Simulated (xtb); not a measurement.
xtb input:

```bash
xtb mol.xyz --gfn 1 --sp --chrg 0 --uhf 1
```
mol.xyz:
```
20

C      3.39043913    -0.41075101    -0.42109142
C      2.57449771    -0.13897755     0.79070831
C      1.26995906     0.57053661     0.70216106
C      0.12215646    -0.30640877     0.15680640
C     -1.20399009     0.44393348     0.06695602
C     -2.33225358    -0.41721068    -0.48155188
O     -3.58642515     0.25680684    -0.51335140
H      3.38639667     0.44455791    -1.10455141
H      4.42722852    -0.64322581    -0.17099357
H      3.00753330    -1.26721253    -0.99812865
H      2.82327933    -0.65542159     1.71039841
H      1.36774155     1.44417195     0.04517411
H      0.97730399     0.94802140     1.68635274
H      0.00656423    -1.18251160     0.80229963
H      0.39987927    -0.68533694    -0.83148947
H     -1.49408149     0.81462855     1.05432093
H     -1.08006192     1.32463768    -0.57516259
H     -2.48744051    -1.28686006     0.15966131
H     -2.06772314    -0.79101558    -1.47967363
H     -3.50007095     1.03437958    -1.07532735
```

Q: Predict the final energy.

A: -24.33072 Eh (GFN1-xTB).
